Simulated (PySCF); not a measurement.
Members of one series of related molecules.

All values: PBE0/def2-SVPD (PySCF) at GFN2-xTB geometries, gas phase, one conformer each. Core orbitals are frozen in the response; Δα² is half the sum of the squared differences of the principal polarisabilities.

Question: Rank by HOMO energy, lowest first.
A. `C[SiH2]CC#CC=O`
B. `CC#CC[SiH2][SiH3]`
C. `C(C[SiH2]C)#C`
D. `C/C=C\C[SiH2]C`

Answer: A (-7.74 eV), C (-7.39 eV), B (-6.99 eV), D (-6.71 eV).

Question: Rank by mean static polarisability, lowest first.
A. `CC#CCS[SiH2]C`
B. `C#CC[SiH2]C`
C. `C(=C/C)/C[SiH2]C`
D. `C[SiH2]CC#CC=O`
E. `CC#CC[SiH2][SiH3]`

Answer: B (10.88 Å³), C (13.20 Å³), D (13.85 Å³), E (15.65 Å³), A (16.14 Å³).

Question: Rank by dipole moment, highest first.
A. `[CH3:1][SiH2:2][CH2:3][C:4]#[C:5][CH:6]=[O:7]` with C1–Si2–C3–C4 60°
B. `[CH3:1][C:2]#[C:3][CH2:4][SiH2:5][SiH3:6]` with C3–C4–Si5–Si6 -54°
C. `[CH:1]#[C:2][CH2:3][SiH2:4][CH3:5]` with C2–C3–Si4–C5 59°
D. `[CH3:1][C:2]#[C:3][CH2:4][S:5][SiH2:6][CH3:7]` with C3–C4–S5–Si6 66°, C4–S5–Si6–C7 176°

Answer: A (4.09 D), D (1.55 D), C (0.72 D), B (0.55 D).

All values together:

```json
{"SMILES": "CC#CCS[SiH2]C", "formula": "C5H10SSi", "μ (D)": "1.55", "HOMO (eV)": "-6.72", "LUMO (eV)": "-0.02", "α (Å³)": "16.14", "Δα (Å³)": "6.41", "electrons": "70", "α per electron (Å³)": "0.231"}
{"SMILES": "C[SiH2]CC#CC=O", "formula": "C5H8OSi", "μ (D)": "4.09", "HOMO (eV)": "-7.74", "LUMO (eV)": "-1.77", "α (Å³)": "13.85", "Δα (Å³)": "8.28", "electrons": "60", "α per electron (Å³)": "0.231"}
{"SMILES": "C/C=C\\C[SiH2]C", "formula": "C5H12Si", "μ (D)": "0.61", "HOMO (eV)": "-6.71", "LUMO (eV)": "0.44", "α (Å³)": "13.20", "Δα (Å³)": "4.17", "electrons": "56", "α per electron (Å³)": "0.236"}
{"SMILES": "CC#CC[SiH2][SiH3]", "formula": "C4H10Si2", "μ (D)": "0.55", "HOMO (eV)": "-6.99", "LUMO (eV)": "-0.02", "α (Å³)": "15.65", "Δα (Å³)": "5.71", "electrons": "62", "α per electron (Å³)": "0.252"}
{"SMILES": "C#CC[SiH2]C", "formula": "C4H8Si", "μ (D)": "0.72", "HOMO (eV)": "-7.39", "LUMO (eV)": "0.55", "α (Å³)": "10.88", "Δα (Å³)": "3.80", "electrons": "46", "α per electron (Å³)": "0.236"}
```

Conformers: `[CH3:1][C:2]#[C:3][CH2:4][S:5][SiH2:6][CH3:7]` with C3–C4–S5–Si6 66°, C4–S5–Si6–C7 176°; `[CH3:1][SiH2:2][CH2:3][C:4]#[C:5][CH:6]=[O:7]` with C1–Si2–C3–C4 60°; `[CH3:1]/[CH:2]=[CH:3]\[CH2:4][SiH2:5][CH3:6]` with C2–C3–C4–Si5 -98°, C3–C4–Si5–C6 63°; `[CH3:1][C:2]#[C:3][CH2:4][SiH2:5][SiH3:6]` with C3–C4–Si5–Si6 -54°; `[CH:1]#[C:2][CH2:3][SiH2:4][CH3:5]` with C2–C3–Si4–C5 59°.

Cost: 5 timed runs behind this (TDDFT PBE0/def2-SVPD; inputs of 13 to 18 atoms) took 52 to 93 s of wall time each (median 62 s), on one thread of various Arm Neoverse and Intel Xeon processors. The hosts were shared with other jobs, which can slow a run.
